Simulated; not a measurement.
`CO[SiH](F)[SiH3]` + `C[SiH2]B(F)S` → `FB(S)[SiH2][SiH3]` + `CO[SiH](C)F`  (redistribution)

Gas-phase electronic energies from the program, PBE0-D4/def2-TZVP geometries. CCSD(T)/CBS is the MP2 limit (def2-TZVPP, def2-QZVPP) plus CCSD(T) − MP2 in def2-TZVPP, frozen cores. Functionals use def2-TZVPP. B3LYP here is the variant with VWN-RPA as its local correlation; programs differ in this. HSE06 is defined as in plane-wave codes. Each species was taken in one conformer, which may not be the lowest.

`CO[SiH](F)[SiH3]`:

Cartesian coordinates in Å:
```
C 1.896 -1.168 0.524
O 0.990 -0.140 0.182
Si -0.632 -0.288 0.168
F -1.195 -0.427 1.664
Si -1.483 1.661 -0.804
H 1.560 -2.142 0.148
H 2.863 -0.936 0.076
H 2.015 -1.231 1.609
H -1.010 -1.561 -0.506
H -1.022 1.749 -2.216
H -2.969 1.626 -0.788
H -1.013 2.857 -0.057
```

`C[SiH2]B(F)S`:

```xyz
11

C    -1.247    0.828   -0.222
Si   -0.472   -0.850    0.101
B     1.552   -0.755    0.232
F     2.260   -1.858    0.459
S     2.516    0.759    0.061
H    -1.015    1.530    0.583
H    -2.334    0.744   -0.286
H    -0.890    1.252   -1.163
H    -0.832   -1.797   -0.994
H    -1.003   -1.421    1.372
H     1.465    1.568   -0.144
```

`FB(S)[SiH2][SiH3]`:

Cartesian coordinates in Å:
```
F 0.937 -0.296 -2.205
B 0.291 0.581 -1.444
S -0.905 1.695 -2.189
Si 0.603 0.624 0.558
Si -0.386 -1.265 1.528
H -0.790 1.236 -3.451
H 2.064 0.612 0.849
H 0.005 1.852 1.150
H -1.850 -1.259 1.264
H 0.198 -2.500 0.941
H -0.166 -1.281 2.999
```

`CO[SiH](C)F`:

```xyz
12

C     0.111   -1.923   -0.922
O     0.141   -0.521   -0.768
Si   -0.185    0.265    0.621
C     0.135    2.060    0.353
F    -1.723    0.052    1.015
H     0.658   -2.180   -1.831
H     0.585   -2.433   -0.075
H    -0.917   -2.283   -1.017
H     0.591   -0.338    1.735
H    -0.472    2.438   -0.473
H     1.186    2.231    0.112
H    -0.110    2.634    1.250
```

```json
{"level": "LDA (SPW92)", "ΔE (kJ/mol)": "-33.6", "difference from CCSD(T)/CBS": "-2.0"}
{"level": "PBE0-D4", "ΔE (kJ/mol)": "-33.3", "difference from CCSD(T)/CBS": "-1.7"}
{"level": "r2SCAN0-D4", "ΔE (kJ/mol)": "-35.8", "difference from CCSD(T)/CBS": "-4.2"}
{"level": "ωB97M-V", "ΔE (kJ/mol)": "-32.5", "difference from CCSD(T)/CBS": "-0.9"}
{"level": "PBE-QIDH", "ΔE (kJ/mol)": "-34.3", "difference from CCSD(T)/CBS": "-2.7"}
{"level": "r2SCAN", "ΔE (kJ/mol)": "-35.4", "difference from CCSD(T)/CBS": "-3.8"}
{"level": "B3LYP", "ΔE (kJ/mol)": "-31.7", "difference from CCSD(T)/CBS": "-0.1"}
{"level": "r2SCAN0", "ΔE (kJ/mol)": "-35.9", "difference from CCSD(T)/CBS": "-4.3"}
{"level": "HSE06", "ΔE (kJ/mol)": "-33.9", "difference from CCSD(T)/CBS": "-2.3"}
{"level": "HF/def2-SVP", "ΔE (kJ/mol)": "-36.6", "difference from CCSD(T)/CBS": "-5.0"}
{"level": "CCSD(T)/CBS", "ΔE (kJ/mol)": "-31.6", "difference from CCSD(T)/CBS": "0"}
```

Largest T1 diagnostic among the species: 0.015.

At CCSD(T), def2-SVP lies −6.7 kJ/mol from the extrapolated value and def2-TZVPP −1.3 kJ/mol. Leaving LDA and LC-ωPBE aside and taking each functional with its dispersion term where it has one, the values, not all of them listed here, spread over 7.4 kJ/mol, from B97M-V to BLYP-D4.

CCSD(T)/CBS has its own doubt, a few kJ/mol and more with outer-core shells, so smaller differences from it don't rank the levels.

Wall-clock times of runs on species here (11 to 12 atoms): BLYP-D4/def2-TZVPP single point (4 runs), 2.2 to 2.7 s each; PBE0-D4/def2-TZVPP single point (4 runs), 3.3 to 4.8 s each; CCSD(T)/def2-SVP single point (4 runs), 4.7 to 6.5 s each; wB97M-V/def2-TZVPP single point (4 runs), 9.5 to 14 s each; PBE0-D4/def2-TZVP relaxation (4 runs), 36 to 49 s each; CCSD(T)/def2-TZVPP single point (4 runs), 2.3 to 4 min each. They ran on 4 threads of Arm Neoverse V1 or virtual AMD Turin. The hosts were shared with other jobs. The program was a development build.
